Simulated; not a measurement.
An input meant for Sn₁₁H₁₈, a cluster cut from hexagonal tin (charge 0, triplet; scaled by 1.05).

```yaml
crystal:
  periodic: [false, false, false]
  atoms:
    - {symbol: Sn, position_ang: [0.170997, -2.698191, -2.327320]}
    - {symbol: Sn, position_ang: [-2.234770, -1.290487, -1.325449]}
    - {symbol: Sn, position_ang: [0.188967, -2.707342, 2.638049]}
    - {symbol: Sn, position_ang: [-2.198920, -1.271106, 1.645750]}
    - {symbol: Sn, position_ang: [-2.254240, 1.492763, -2.327789]}
    - {symbol: Sn, position_ang: [-2.256493, 1.516682, 2.636499]}
    - {symbol: Sn, position_ang: [2.595158, -1.318713, -1.343836]}
    - {symbol: Sn, position_ang: [2.679680, -1.492504, 1.614955]}
    - {symbol: Sn, position_ang: [2.576574, 1.490178, -2.268733]}
    - {symbol: Sn, position_ang: [0.151362, 2.907498, -1.342046]}
    - {symbol: Sn, position_ang: [0.046965, 3.060173, 1.615388]}
    - {symbol: H, position_ang: [0.159440, -4.423897, -1.734811]}
    - {symbol: H, position_ang: [0.165815, -2.751511, -4.150687]}
    - {symbol: H, position_ang: [-3.739806, -2.160525, -1.896444]}
    - {symbol: H, position_ang: [0.117312, -4.433062, 2.051846]}
    - {symbol: H, position_ang: [0.196460, -2.757252, 4.461406]}
    - {symbol: H, position_ang: [-3.690450, -2.135094, 2.260446]}
    - {symbol: H, position_ang: [-2.301989, 1.515668, -4.151178]}
    - {symbol: H, position_ang: [-3.754718, 2.345317, -1.735587]}
    - {symbol: H, position_ang: [-3.784254, 2.318234, 2.045606]}
    - {symbol: H, position_ang: [-2.299763, 1.550497, 4.459782]}
    - {symbol: H, position_ang: [4.073481, -2.154541, -2.024470]}
    - {symbol: H, position_ang: [4.122288, -2.478744, 2.137360]}
    - {symbol: H, position_ang: [2.882598, 0.174766, 2.322901]}
    - {symbol: H, position_ang: [2.629018, 1.518554, -4.093341]}
    - {symbol: H, position_ang: [4.070415, 2.353850, -1.675024]}
    - {symbol: H, position_ang: [0.163313, 4.606235, -2.021060]}
    - {symbol: H, position_ang: [1.589561, 2.390489, 2.318947]}
    - {symbol: H, position_ang: [-0.074082, 4.801931, 2.143738]}
basis:
  gaussian: {orbitals: def2-SVPD, final_grid: {core_spheres: 1, valence_spheres: 1, degree: 5}}
magnetization: {spin_polarized: true, initial_magnetization: 2}
hamiltonian: {xc: {name: r2SCAN}}
scf: {lower_state_search: light}
output: {forces: true}
```

```sh
$ dft run in.yaml --threads 2 --pin off --events-out ev --progress --plain --max-ram 32768MiB --backend cuda --devices 0, --max-vram 18GiB
```

Output, abridged:

```
Functional definition: r2SCAN
5035 factors; their error is unknown
mean field evaluation 1: about -64459.6581 eV, gradient 1.9e1 eV
mean field evaluation 2: about -64454.7258 eV, gradient 3.0e1 eV
mean field evaluation 4: about -64459.5564 eV, gradient 1.5e1 eV
mean field evaluation 8: about -64511.1791 eV, gradient 1.2e1 eV
mean field evaluation 16: about -64513.2538 eV, gradient 8.1e-1 eV
mean field evaluation 32: about -64513.0627 eV, gradient 4.6e0 eV
mean field evaluation 64: about -64511.2207 eV, gradient 5.7e0 eV
mean field evaluation 96: about -64511.8762 eV, gradient 1.3e0 eV
mean field evaluation 128: about -64513.3337 eV, gradient 1.5e0 eV
mean field evaluation 160: about -64513.0269 eV, gradient 2.7e0 eV
mean field -64513.37616705 eV, -2370.8228454023 hartree, gradient 1.0e-5 eV, S^2 2.014936; 10 other end points of the search recorded, 0 dependent functions left out
reference -64513.37651190 eV, -2370.8228580753 hartree; 131, 129 occupied and 365, 367 virtual orbitals, 5035 factors
Total energy: -64513.37651190 eV, -2370.8228580753 hartree
Atom 0 at     0.170997    -2.698191    -2.327320 Å, force    -2.908591     5.404627     7.041835 eV/Å
Atom 1 at    -2.234770    -1.290487    -1.325449 Å, force     6.125907     3.504709    -1.265121 eV/Å
Atom 2 at     0.188967    -2.707342     2.638049 Å, force     1.178793     7.958631    -5.284163 eV/Å
Atom 3 at    -2.198920    -1.271106     1.645750 Å, force     4.732998     2.711691    -2.325715 eV/Å
Atom 4 at    -2.254240     1.492763    -2.327789 Å, force     3.262613    -5.267145     7.055014 eV/Å
Atom 5 at    -2.256493     1.516682     2.636499 Å, force     7.439200    -2.983372    -5.246156 eV/Å
Atom 6 at     2.595158    -1.318713    -1.343836 Å, force    -6.111096     4.030872    -0.435111 eV/Å
Atom 7 at     2.679680    -1.492504     1.614955 Å, force    -3.310639    -0.941804    -3.125989 eV/Å
Atom 8 at     2.576574     1.490178    -2.268733 Å, force    -9.462293    -5.455526     5.699628 eV/Å
Atom 9 at     0.151362     2.907498    -1.342046 Å, force     0.436309    -7.292313    -0.466417 eV/Å
Atom 10 at     0.046965     3.060173     1.615388 Å, force    -2.380541    -2.271896    -3.026494 eV/Å
Atom 11 at     0.159440    -4.423897    -1.734811 Å, force     0.458918    -4.706249    -0.641166 eV/Å
Atom 12 at     0.165815    -2.751511    -4.150687 Å, force     2.041799     0.816791    -4.808898 eV/Å
Atom 13 at    -3.739806    -2.160525    -1.896444 Å, force    -4.831920    -2.765505     0.210372 eV/Å
Atom 14 at     0.117312    -4.433062     2.051846 Å, force     1.607500    -4.962673    -0.258068 eV/Å
Atom 15 at     0.196460    -2.757252     4.461406 Å, force    -1.897360    -1.537260     4.613622 eV/Å
Atom 16 at    -3.690450    -2.135094     2.260446 Å, force    -3.455477    -2.002841     4.035463 eV/Å
Atom 17 at    -2.301989     1.515668    -4.151178 Å, force     1.714025     1.400253    -4.804121 eV/Å
Atom 18 at    -3.754718     2.345317    -1.735587 Å, force    -3.869133     2.746680    -0.663019 eV/Å
Atom 19 at    -3.784254     2.318234     2.045606 Å, force    -3.459289     3.917210    -0.287900 eV/Å
Atom 20 at    -2.299763     1.550497     4.459782 Å, force    -2.285539    -0.882975     4.608079 eV/Å
Atom 21 at     4.073481    -2.154541    -2.024470 Å, force     4.502226    -2.978436     0.497676 eV/Å
Atom 22 at     4.122288    -2.478744     2.137360 Å, force     2.534870    -3.841810     0.213275 eV/Å
Atom 23 at     2.882598     0.174766     2.322901 Å, force    -0.492315     4.616497     1.423569 eV/Å
Atom 24 at     2.629018     1.518554    -4.093341 Å, force     2.075709     1.204303    -4.508827 eV/Å
Atom 25 at     4.070415     2.353850    -1.675024 Å, force     5.123815     2.936022    -0.299439 eV/Å
Atom 26 at     0.163313     4.606235    -2.021060 Å, force    -0.348725     5.360200     0.498391 eV/Å
Atom 27 at     1.589561     2.390489     2.318947 Å, force     3.724752    -2.951016     1.350622 eV/Å
Atom 28 at    -0.074082     4.801931     2.143738 Å, force    -2.146516     4.232334     0.199056 eV/Å
Dipole moment:    -0.237398    -0.128556    -0.032557 e Å
```

(1) What is wrong with this run?

## Answers

(1) The integration grid is far too coarse. Self-consistency was reached. The result belongs to that input, not to the species as meant.

Cost: the calculation behind this (29 atoms in its input) took 68 s (wall time) on one NVIDIA H100 GPU, with 2 threads of AMD EPYC 7R13. The host and GPU were shared, and the program was a development build.
